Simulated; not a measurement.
The numbers below are computed, except where a source is named.
Species: Bh. Configuration: [Rn] 5f12 6d5 7s2 7p2 (not the ground configuration). Code: a radial shooting solver on a logarithmic mesh with Libxc functionals. Model: scalar-relativistic Kohn-Sham, PBE, spin-polarised, spherical densities, finite nucleus; open shells are filled with parallel spins first (spin-orbit coupling, left out, can overturn this in heavy ions); Fermi nuclear charge, rms radius 5.97 fm (estimated from 0.836 A^(1/3) + 0.57 fm).

Normalised radial functions P(r) = r R(r), r in bohr:

```
   r/bohr * 5f down, o 6d up, + 7p down (the largest magnitude, 1.22, reaches the edge; | marks zero, & curves that meet)
 0.002045                             &
 0.002839                             &
 0.003941                             &
 0.005471                             &
 0.007595                             &+
  0.01054                             &+
  0.01464                             &+
  0.02032                             *&
  0.02821                             *+o
  0.03884                             |& o
  0.05392                             + * o
  0.07485                            +|   o*
   0.1039                            +| o      *
   0.1442                           o +             *
   0.2002                       o     | +            *
    0.278                         o   |+     *
   0.3859                    *      + |    o
   0.5357     *                    +  |        o
   0.7436  *                          | &
    1.032          *       o          |    +
    1.433           o        *        |+
    1.973             o         +  *  |
     2.74                  + o       *|
    3.803                 +       o   *
    5.279                    +       o*
    7.329                         +   &
    10.17                           + &
    14.12                             &
```

5f down: eigenvalue -53.453 eV, 1 radial node at r = 0.325 bohr, <r> = 0.800 bohr, 90 % of the charge inside 1.21 bohr. 6d up: eigenvalue -12.942 eV, 3 radial nodes at r = 0.126, 0.324, 0.774 bohr, <r> = 1.85 bohr, 90 % of the charge inside 2.77 bohr. 7p down (empty): eigenvalue -1.741 eV, 5 radial nodes at r = 0.0483, 0.137, 0.306, 0.650, 1.54 bohr, <r> = 4.22 bohr, 90 % of the charge inside 6.42 bohr.

Time and hardware: the run behind this took 0.37 s on one thread (processor not recorded).
